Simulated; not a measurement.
Trend from Hf+ to Rn+: ionisation energy by Delta-SCF between NIST ground configurations, and size. Calculated with a radial shooting solver on a logarithmic mesh with Libxc functionals: scalar-relativistic Kohn-Sham, r2SCAN, spin-polarised, spherical densities, finite nucleus; open shells are filled with parallel spins first (spin-orbit coupling, left out, can overturn this in heavy ions); meta-GGA in the generalised Kohn-Sham scheme; Fermi nuclear charge, rms radius of each element as measured or else 0.836 A^(1/3) + 0.57 fm.

\begin{tabular}{lrrrrrrr}
species & configuration & configuration of the ion & IE (eV) & NIST (eV) & kind & outermost & <r> outermost (bohr) \\ \hline
Hf+ & [Xe] 4f14 5d1 6s2 & [Xe] 4f14 5d2 & 14.610 & 14.61 & theory & 6s & 3.18 \\
Ta+ & [Xe] 4f14 5d3 6s1 & [Xe] 4f14 5d3 & 15.675 & 16.2 & semi-emp. & 6s & 2.99 \\
W+ & [Xe] 4f14 5d4 6s1 & [Xe] 4f14 5d4 & 16.541 & 16.4 & semi-emp. & 6s & 2.87 \\
Re+ & [Xe] 4f14 5d5 6s1 & [Xe] 4f14 5d5 & 17.311 & 16.6 & semi-emp. & 6s & 2.77 \\
Os+ & [Xe] 4f14 5d6 6s1 & [Xe] 4f14 5d6 & 17.779 & 17 & semi-emp. & 6s & 2.69 \\
Ir+ & [Xe] 4f14 5d7 6s1 & [Xe] 4f14 5d7 & 18.163 & 17.0 & semi-emp. & 6s & 2.63 \\
Pt+ & [Xe] 4f14 5d9 & [Xe] 4f14 5d8 & 19.404 & 18.6 & exp. & 5d & 1.64 \\
Au+ & [Xe] 4f14 5d10 & [Xe] 4f14 5d9 & 21.161 & 20.20 & exp. & 5d & 1.56 \\
Hg+ & [Xe] 4f14 5d10 6s1 & [Xe] 4f14 5d10 & 19.091 & 18.757 & exp. & 6s & 2.48 \\
Tl+ & [Hg] & [Xe] 4f14 5d10 6s1 & 20.383 & 20.428 & exp. & 6s & 2.37 \\
Pb+ & [Hg] 6p1 & [Hg] & 13.517 & 15.032 & exp. & 6p & 2.97 \\
Bi+ & [Hg] 6p2 & [Hg] 6p1 & 15.995 & 16.703 & exp. & 6p & 2.76 \\
Po+ & [Hg] 6p3 & [Hg] 6p2 & 18.173 & 19 & semi-emp. & 6p & 2.59 \\
At+ & [Hg] 6p4 & [Hg] 6p3 & 17.255 & 17.88 & semi-emp. & 6p & 2.48 \\
Rn+ & [Hg] 6p5 & [Hg] 6p4 & 19.875 & 19.0 & theory & 6p & 2.35 \\
\end{tabular}

Reference values: NIST Atomic Spectra Database (exp. = measured, semi-emp. = semi-empirical, theory = theoretical value adopted there). Open shells are spherical and high-spin; term and fine-structure splittings are not resolved. Spin-orbit splitting is averaged out at the scalar-relativistic level.

Timing: 30 timed runs behind this took 0.21 to 0.28 s of wall time each (median 0.24 s), on one thread (processor not recorded).
